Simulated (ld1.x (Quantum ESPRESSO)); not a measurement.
# Building the PAW potential for Er (Z = 68) (LDA (PZ), scalar-relativistic).

| Property | Result |
| --- | --- |
| Element | erbium |
| Generator | ld1.x (Quantum ESPRESSO) 7.5 |
| Type | PAW |
| Functional | LDA (PZ) |
| Relativity | scalar-relativistic |
| Frozen core | [Kr] 4d10 |
| Valence charge | 22 |
| Reference configuration | 4f11.5 5s2 5p6 5d0.5 6s2 6p0 |
| Partial waves | 5s (bound): rcut 1.75, rcutus 2.10 bohr; 6s (bound): rcut 1.75, rcutus 2.10 bohr; 5p (bound): rcut 1.95, rcutus 2.30 bohr; 6p (bound, empty): rcut 1.95, rcutus 2.30 bohr; 5d (bound): rcut 1.95, rcutus 2.65 bohr; 5d channel at 0.45 Ry: rcut 1.95, rcutus 2.65 bohr; 4f (bound): rcut 0.75, rcutus 0.85 bohr; 4f channel at 1.15 Ry: rcut 0.75, rcutus 0.85 bohr |
| Local potential | all-electron potential smoothed inside 1.30 bohr (lloc = -1) |
| Core correction | Bessel-smoothed model core inside 0.40 bohr |
| Augmentation charge | PSQ, radius 0.60 bohr |

Is a potential produced?

No. ld1.x (Quantum ESPRESSO) 7.5 stopped with "find_q: too many iterations": no Bessel wave vectors were found for the pseudised augmentation function at its matching radius.

Time and hardware: the calculation behind this lasted 0.3 s of wall time on one thread (processor not recorded).
